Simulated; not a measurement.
All-electron atom: Pa II in [Rn] 5f2 7s2 (the NIST ground configuration). Calculated with a radial shooting solver on a logarithmic mesh with Libxc functionals: scalar-relativistic Kohn-Sham, TASK exchange with Perdew-Wang LDA correlation, spin-unpolarised, spherical densities, finite nucleus; meta-GGA in the generalised Kohn-Sham scheme; Fermi nuclear charge, rms radius 5.6995 fm.

Local quantities along the radius. ELF = 1/(1 + alpha^2) is the electron localisation function; alpha = (tau - tau_W)/tau_unif compares the Pauli kinetic energy density with that of the uniform gas. tau is taken from the large components.

```
   r/bohr * ELF (the largest magnitude, 0.999, reaches the edge; | marks zero)
 0.001462 |                                                      *
 0.001715 |                                                      *
 0.002013 |                                                      *
 0.002362 |                                                      *
 0.002794 |                                                      *
 0.003279 |                                                      *
 0.003848 |                                                      *
 0.004552 |                                                      *
 0.005341 |                                                     *
 0.006268 |                                                     *
 0.007356 |                                                    *
 0.008701 |                                                  *
  0.01021 |                                              *
  0.01198 |                                      *
  0.01406 |                             *
  0.01663 |                     *
  0.01952 |                 *
  0.02291 |                    *
  0.02688 |                          *
   0.0318 |                                  *
  0.03732 |                                       *
  0.04379 |                                        *
   0.0518 |                                   *
  0.06079 |                          *
  0.07134 |                   *
  0.08372 |                    *
  0.09904 |                             *
   0.1162 |                                    *
   0.1364 |                                     *
     0.16 |                              *
   0.1893 |                 *
   0.2222 |                  *
   0.2607 |                             *
   0.3084 |                                      *
   0.3619 |                                     *
   0.4247 |                            *
   0.4984 |                 *
   0.5896 |                    *
   0.6919 |                               *
    0.812 |                                  *
   0.9529 |                            *
    1.127 |                     *
    1.323 |                     *
    1.552 |                            *
    1.822 |                                *
    2.155 |                          *
    2.529 |               *
    2.968 |         *
     3.51 |                *
    4.119 |                                  *
    4.834 |                                            *
    5.673 |                                                *
    6.711 |                                               *
    7.875 |                                        *
    9.242 |                 *
    10.85 | *
```

On this mesh the ELF has minima near r = 0.020, 0.071, 0.19, 0.50, 1.1, 3.0 bohr, which separate the shells, and maxima near 0.044 (0.74), 0.14 (0.70), 0.31 (0.71), 0.81 (0.64), 1.8 (0.59), 5.7 (0.89).

Cost: the run behind this took 0.27 s of wall time on one thread (processor not recorded).
